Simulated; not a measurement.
Ionisation ladder of chlorine, from Cl to Cl2+. Each ion is in the ground configuration listed by NIST, and IE = E(next ion) - E(this ion). All-electron calculation, scalar-relativistic Kohn-Sham, LDA (Slater exchange, Perdew-Wang correlation), spin-polarised, spherical densities, finite nucleus; open shells are filled with parallel spins first; Fermi nuclear charge, rms radius 3.3654 fm. Program: a radial shooting solver on a logarithmic mesh with Libxc functionals.

species,configuration,E (hartree),"IE, Delta-SCF (eV)",-e(HOMO) (eV),HOMO,<r> HOMO (bohr),"IE, NIST (eV)",kind,error (eV)
Cl,[Ne] 3s2 3p5,-460.12386,13.236,8.276,3p down,1.86,12.968,exp.,+0.269
Cl+,[Ne] 3s2 3p4,-459.63743,23.951,18.421,3p down,1.73,23.814,exp.,+0.137
Cl2+,[Ne] 3s2 3p3,-458.75725,39.580,33.022,3p up,1.59,39.8,semi-emp.,-0.220

Reference values: NIST Atomic Spectra Database (exp. = measured, semi-emp. = semi-empirical, theory = theoretical value adopted there). The ionisation energy per charge of the ion left behind rises most, in proportion, at Cl2+ ([Ne] 3s2 3p3), from 11.976 to 13.193 eV. Against the entries that are not theoretical the mean signed error is +0.7 % and the largest +2.1 %. Open shells are spherical and high-spin; term and fine-structure splittings are not resolved.

Cost: 4 timed runs behind this took 0.12 to 4.7 s of wall time each, on one thread (processor not recorded).
